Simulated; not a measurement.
Relaxations of different proposals for one formula. Bis(trimethylsilyl) telluride, drawn as C[Si](C)(C)[Te][Si](C)(C)C. Multiplicity 1 throughout.

Each start was first relaxed at a cheaper level, as named. Atoms are numbered as in the pre-relaxed start A:

```xyz
27

C     -1.1285    -0.7072     2.5034
Si    -0.5114    -1.6154     0.9439
C     -1.1386    -3.4099     1.0030
C      1.3951    -1.6273     0.9509
Te    -1.4812    -0.6222    -1.1603
Si     0.0083     1.4038    -1.3381
C      1.7190     0.9606    -2.0556
C      0.2529     2.2991     0.3273
C     -0.8675     2.5823    -2.5470
H     -0.7655    -1.1832     3.4097
H     -0.7964     0.3259     2.5184
H     -2.2134    -0.7036     2.5438
H     -0.7712    -3.9828     0.1578
H     -2.2229    -3.4415     0.9731
H     -0.8169    -3.9118     1.9104
H      1.7963    -0.6198     0.9973
H      1.7805    -2.1733     1.8066
H      1.7869    -2.0992     0.0552
H      1.6181     0.4705    -3.0192
H      2.2614     0.2866    -1.4002
H      2.3315     1.8462    -2.1976
H      0.8230     1.6912     1.0227
H      0.7884     3.2342     0.1942
H     -0.7008     2.5289     0.7922
H     -1.0465     2.0952    -3.5001
H     -0.2722     3.4706    -2.7349
H     -1.8285     2.9020    -2.1573
```
Charge 0, spin multiplicity 1.

Method: B3LYP (VWN5)/def2-SVP with def2 ECPs, restricted.

```
                                                                                        start  first stationary point  final structure  point group; torsions C1-Si2-Te5-Si6, Si2-Te5-Si6-C7 (°)  ΔE (kcal/mol)
-  ------------------------------------------------------------------------------------------  ----------------------  ---------------  --------------------------------------------------------  -------------
A  torsions set: C1-Si2-Te5-Si6 = 60 deg, Si2-Te5-Si6-C7 = 120 deg; pre-relaxed with GFN2-xTB                 minimum       same bonds                                                C2; 77, 77            0.0
B     torsions set: C1-Si2-Te5-Si6 = 0 deg, Si2-Te5-Si6-C7 = 0 deg; pre-relaxed with GFN2-xTB                 minimum       same bonds                                               C2; -76, 46            0.0
C   torsions set: C1-Si2-Te5-Si6 = 120 deg, Si2-Te5-Si6-C7 = 0 deg; pre-relaxed with GFN2-xTB                 minimum       same bonds                                              C2; 165, -77            0.0
D                          reference geometry (rough xTB geometry); pre-relaxed with GFN2-xTB                 minimum       same bonds                                               C2; 46, 165            0.0
```

ΔE is the electronic energy of the final structure above the lowest one found. Bonds are judged by distance (1.2 times the sum of covalent radii, 1.32 for bridging hydrogen, 1.5 where pieces are held stiffly; atoms across a flat four-ring of two O, N, S or halogen bridges, and doubly bridged s-block atoms, are not joined). A few starts can't show that the lowest structure is among them.
